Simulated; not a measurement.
Reactions of CH₈SiSn (`C[SiH2][SnH3]`).

Computed with an electronic-structure code on PBE0-D4/def2-TZVP structures; ΔE is electronic, products minus reactants. CCSD(T)/CBS adds triple-zeta CCSD(T) − MP2 to the extrapolated MP2 energy (def2 sets, frozen cores). This one scheme is used for every species, atoms too. Functionals use def2-TZVPP. Open shells (•) are unrestricted, without spin–orbit coupling. Spin–orbit coupling would lower the free atoms: a little for C, Si; strongly for Sn. Elements past krypton have def2 core potentials. Bonds to Sn are less sure, by a few kJ/mol each and by 10 to 20 or more in all where they break to atoms, as the def2 sets lack core-valence functions. One conformer a species, not always the lowest.

```
                                                               reaction  MP2/CBS(def2) (eV)  PBE-D4 (eV)  PBE0-D4 (eV)  CCSD(T)/CBS(def2) (eV)
                                `C[SiH2][SnH3]` → C• + 8 H• + Si• + Sn•               33.55        33.67         33.61                   34.09
              `C[SiH2][SnH3]` + silanol → `[SiH3][O][SnH3]` + `C[SiH3]`               -0.10         0.07          0.06                   -0.10
            `C[SiH2][SnH3]` + `[SiH3]Cl` → `C[SiH2][SiH2]Cl` + `[SnH4]`                0.38         0.20          0.22                    0.31
                                  `C[SiH2][SnH3]` → `C[SiH]` + `[SnH4]`                2.95         2.76          2.85                    2.74
                   `C[SiH2][SnH3]` + `CCN` → `CC[NH][SnH3]` + `C[SiH3]`                0.33         0.50          0.51                    0.36
               `C[SiH2][SnH3]` + `CCCl` → `C[CH](Cl)[SnH3]` + `C[SiH3]`                0.52         0.66          0.68                    0.56
                      `C[SiH2][SnH3]` + `OCO` → `C[SiH2]OCO` + `[SnH4]`               -0.63        -0.48         -0.53                   -0.62
      `C[SiH2][SnH3]` + `N[SiH](O)F` → `N[SiH](F)[O][SnH3]` + `C[SiH3]`               -0.15         0.01          0.01                   -0.15
`C[SiH2][SnH3]` + `O[SiH2][SiH3]` → `[SiH3][SiH2][O][SnH3]` + `C[SiH3]`               -0.14         0.05          0.03                   -0.13
                       `C[SiH2][SnH3]` + CH₃OH → `CO[SiH2][SnH3]` + CH₄               -0.94        -0.84         -0.85                   -0.92
```

Largest T1 diagnostic: 0.014, for `[SiH3][SiH2][O][SnH3]`.

Wall-clock times of runs on species here (5 to 13 atoms): PBE-D4/def2-TZVPP single point (21 runs), 0.3 to 6.5 s each on 2 to 4 threads; PBE0-D4/def2-TZVPP single point (21 runs), 0.25 to 8.5 s each on 2 to 4 threads; CCSD(T)/def2-TZVPP single point (21 runs), 0.55 s to 5.7 min each on 2 to 4 threads, plus one NVIDIA H100 GPU for 4 of the runs; PBE0-D4/def2-TZVP relaxation (21 runs), 0.85 to 72 s each on 2 to 4 threads, plus one NVIDIA H100 GPU for one of the runs; PBE0-D4/def2-TZVP vibrational analysis (15 runs), 1.7 s to 7.8 min each on 2 to 4 threads. They ran on various AMD EPYC and Arm Neoverse processors (where recorded). Some hosts and some GPUs were shared with other jobs. The program was a development build.
